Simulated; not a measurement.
All-electron atom: Np2+ in [Rn] 5f4 7s1 (not the ground configuration). All-electron calculation, scalar-relativistic Kohn-Sham, PBE, spin-polarised, spherical densities, finite nucleus; open shells are filled with parallel spins first (spin-orbit coupling, left out, can overturn this in heavy ions); Fermi nuclear charge, rms radius 5.7436 fm. Program: a radial shooting solver on a logarithmic mesh with Libxc functionals.

Radial electron density D(r) = 4 pi r^2 rho(r):

```
   r/bohr * D(r) (the largest magnitude, 183, reaches the edge; | marks zero)
 0.001181 |        *
 0.001385 |          *
 0.001613 |            *
 0.001893 |              *
 0.002221 |                 *
 0.002586 |                    *
 0.003034 |                       *
 0.003532 |                           *
 0.004145 |                              *
 0.004865 |                                  *
 0.005663 |                                    *
 0.006646 |                                      *
 0.007799 |                                       *
 0.009079 |                                       *
  0.01065 |                                      *
   0.0124 |                                     *
  0.01456 |                                   *
  0.01708 |                                   *
  0.01989 |                                    *
  0.02334 |                                       *
  0.02717 |                                            *
  0.03188 |                                                 *
  0.03741 |                                                     *
  0.04355 |                                                      *
  0.05111 |                                                   *
  0.05998 |                                              *
  0.06982 |                                           *
  0.08194 |                                            *
  0.09539 |                                                *
   0.1119 |                                                    *
   0.1314 |                                                  *
   0.1529 |                                           *
   0.1795 |                                  *
   0.2106 |                                *
   0.2452 |                                   *
   0.2877 |                                     *
   0.3349 |                                  *
   0.3931 |                         *
   0.4613 |                *
    0.537 |            *
   0.6302 |           *
   0.7336 |          *
   0.8609 |        *
     1.01 |     *
    1.176 |    *
     1.38 |   *
     1.62 |  *
    1.886 | *
    2.213 |*
    2.576 |*
    3.023 *
    3.547 *
     4.13 *
    4.846 *
    5.687 *
    6.621 *
     7.77 *
    9.045 *
```

D(r) has 4 maxima, at r = 0.00838, 0.0415, 0.117, 0.288 bohr, and minima at 0.0169, 0.0738, 0.206 bohr, inside which lie 1.83, 10.86, 30.15 electrons.

Run time: the calculation behind this needed 0.31 s of wall time on one thread of Arm Neoverse V2. The host was shared with other jobs.
